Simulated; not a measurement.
Q: Species: Th XLIX. Configuration: [Kr] 4d6 (the NIST ground configuration). All-electron calculation, Dirac Kohn-Sham, relativistic LDA (MacDonald-Vosko exchange, VWN5 correlation), spin-unpolarised, spherical densities, finite nucleus; open shells fill j = l - 1/2 first; Fermi nuclear charge, rms radius 5.7848 fm. Program: a radial shooting solver on a logarithmic mesh with Libxc functionals.

Spin-orbit splittings of the eigenvalues, e(l+1/2) - e(l-1/2), with zeta = 2 splitting/(2l+1) and mean radii in bohr:

| shell | occ. | splitting (eV) | zeta (eV) | <r> j=l-1/2 | <r> j=l+1/2 |
|---|---|---|---|---|---|
| 2p | 6 | 3381 | 2254 | 0.04768 | 0.05756 |
| 3p | 6 | ? | ? | 0.1422 | 0.1593 |
| 3d | 10 | 164.6 | 65.84 | 0.1373 | 0.1424 |
| 4p | 6 | 253.2 | 168.8 | 0.3037 | 0.3299 |
| 4d | 6 | 52.10 | 20.84 | 0.3172 | 0.3244 |

Estimate the 3p splitting.

A: 792.7 eV (zeta = 528.5 eV).

Timing: the calculation behind this needed 0.1 s of wall time on one thread (processor not recorded).
